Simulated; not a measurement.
One start relaxed at several levels (unnamed code in def2-TZVP with def2 ECPs; no orbitals frozen; PBE unrestricted, r2SCAN unrestricted, B3LYP (VWN5) unrestricted, PBE0 unrestricted, CCSD(T) unrestricted): RuH4, multiplicity 1.

```xyz
5

Ru    -0.0053     0.0070    -0.0288
H      1.7931     0.0346    -0.0202
H     -0.0227     1.7256     0.0079
H     -1.7459    -0.0036    -0.0040
H     -0.0193    -1.7636     0.0451
```
Charge 0, spin multiplicity 1.

CCSD(T) started from a stationary point reached with PBE0/def2-TZVP with def2 ECPs. Bonds are judged by distance (1.2 times the sum of covalent radii, 1.32 for bridging hydrogen, 1.5 where pieces are held stiffly; atoms across a flat four-ring of two O, N, S or halogen bridges, and doubly bridged s-block atoms, are not joined).

```json
[
 {"level": "PBE", "first stationary point": "minimum", "lowering from it (kcal/mol)": "0.0", "final structure": "same bonds, four-coordinate with largest angles of 104° and 104°", "point group": "C4v", "Ru–H bonds (Å)": "1.543 to 1.544", "lowest mode (cm⁻¹)": "588", "rough cost (core-s, shared machine)": "200"},
 {"level": "r2SCAN", "first stationary point": "minimum", "lowering from it (kcal/mol)": "0.0", "final structure": "same bonds, four-coordinate with largest angles of 105° and 105°", "point group": "C4v", "Ru–H bonds (Å)": "1.532", "lowest mode (cm⁻¹)": "594", "rough cost (core-s, shared machine)": "300"},
 {"level": "B3LYP (VWN5)", "first stationary point": "minimum", "lowering from it (kcal/mol)": "0.0", "final structure": "same bonds, four-coordinate with largest angles of 105° and 105°", "point group": "C4v", "Ru–H bonds (Å)": "1.542", "lowest mode (cm⁻¹)": "570", "rough cost (core-s, shared machine)": "200"},
 {"level": "PBE0", "first stationary point": "minimum", "lowering from it (kcal/mol)": "0.0", "final structure": "same bonds, four-coordinate with largest angles of 103° and 103°", "point group": "C4v", "Ru–H bonds (Å)": "1.530", "lowest mode (cm⁻¹)": "558", "rough cost (core-s, shared machine)": "200"},
 {"level": "CCSD(T)", "first stationary point": "minimum", "lowering from it (kcal/mol)": "0.0", "final structure": "same bonds, four-coordinate with largest angles of 103° and 103°", "point group": "C4v", "Ru–H bonds (Å)": "1.530 to 1.531", "lowest mode (cm⁻¹)": "599", "rough cost (core-s, shared machine)": "2000 (from a pre-relaxed start)"}
]
```

No other multiplicity that converged ends lower. Spin–orbit coupling is left out, which matters for heavy atoms.
PBE, r2SCAN, B3LYP (VWN5), PBE0: At the end point <S²> = 0.00.
CCSD(T): At the end point <S²> of the reference = 0.00.
CCSD(T): Frozen orbitals beyond the core potentials: 0.
